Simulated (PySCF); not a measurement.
Donors bound to Zr(F)4. Gas-phase values, no solvent. One relaxed conformer stands for each flexible species; it need not be the lowest. Strings in code marks are SMILES.

The charge on the central atom (Mulliken) from two functionals at the same geometries (BP86-D3(BJ)/def2-SVP), both in PySCF: PBE-D3(BJ)/def2-TZVP and B3LYP-D3(BJ)/def2-TZVP. B3LYP has the VWN-RPA correlation part, as in Gaussian. 

```json
[
 {"species": "free Lewis acid ([Zr(F)4])", "PBE-D3(BJ)/def2-TZVP (e)": "1.64", "B3LYP-D3(BJ)/def2-TZVP (e)": "1.83"},
 {"species": "adduct with H2O ([Zr(F)4(H2O)])", "PBE-D3(BJ)/def2-TZVP (e)": "1.60", "B3LYP-D3(BJ)/def2-TZVP (e)": "1.81"},
 {"species": "adduct with CH3OH ([Zr(F)4(CH3OH)])", "PBE-D3(BJ)/def2-TZVP (e)": "1.58", "B3LYP-D3(BJ)/def2-TZVP (e)": "1.79"},
 {"species": "adduct with CH3CN ([Zr(F)4(CH3CN)])", "PBE-D3(BJ)/def2-TZVP (e)": "1.55", "B3LYP-D3(BJ)/def2-TZVP (e)": "1.76"}
]
```

Over these rows, drawn at random from the members with no instability flagged (it was tested for open shells, ions and some series alone), PBE minus B3LYP-D3(BJ): mean -0.20 e, from -0.21 e to -0.19 e.
